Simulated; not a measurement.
Minus the highest occupied eigenvalue (eV) across the periodic table, neutral atoms in their NIST ground configurations, period by period with the f blocks last; some elements are not shown. Method: scalar-relativistic Kohn-Sham, PBE, spin-unpolarised, spherical densities, finite nucleus; Fermi nuclear charge, rms radius of each element as measured or else 0.836 A^(1/3) + 0.57 fm; computed with a radial shooting solver on a logarithmic mesh with Libxc functionals.

He 15.764
Li 2.874  Be 5.610  B 3.607  C 5.285  N 7.090  O 9.031  F 11.112  Ne 13.334
Mg 4.705  Al 2.712  Si 4.081  P 5.507  S 7.009  Cl 8.595  Ar 10.270
K 2.319  Ca 3.766  Sc 3.233  Ti 4.259  V 4.702  Cr 2.913  Mn 5.107  Fe 5.292  Co 5.470  Ni 5.643  Cu 4.610  Zn 5.979  Ga 2.579  Ge 3.895  As 5.195  Se 6.512  Br 7.860  Kr 9.247
Rb 2.231  Sr 3.526  Zr 3.599  Nb 3.040  Mo 3.753  Tc 5.043  Ru 4.240  Rh 4.300  Pd 4.048  Ag 4.405  Cd 5.659  In 2.519  Sn 3.694  Sb 4.828  Te 5.953  I 7.086  Xe 8.235
Cs 2.086  Ba 3.230  Lu 1.751  Hf 2.690  Ta 3.593  W 4.483  Re 5.370  Os 6.144  Ir 6.327  Pt 5.654  Au 5.757  Hg 6.811  Tl 2.372  Pb 3.499  Bi 4.573  Po 5.624  At 6.669  Rn 7.717
Fr 2.168  Ra 3.280  Lr 1.905  Rf 2.150  Db 2.928  Sg 3.683  Bh 4.426  Hs 5.162
La 3.091  Ce 3.060  Pr 1.253  Nd 1.754  Pm 2.155  Sm 2.473  Eu 2.720  Gd 2.534  Tb 3.033  Dy 3.113  Ho 3.148  Er 3.142  Tm 3.098  Yb 3.021
Ac 2.257  Th 3.090  Pa 2.362  U 2.332  Np 2.270  Pu 1.989  Am 2.549  Cm 2.016  Bk 3.602  Cf 3.964  Es 3.999  Fm 4.036  Md 4.075  No 4.115

Time and hardware: 105 timed runs behind this needed 0.03 to 2.7 s of wall time each (median 0.12 s), on one thread (processor not recorded).
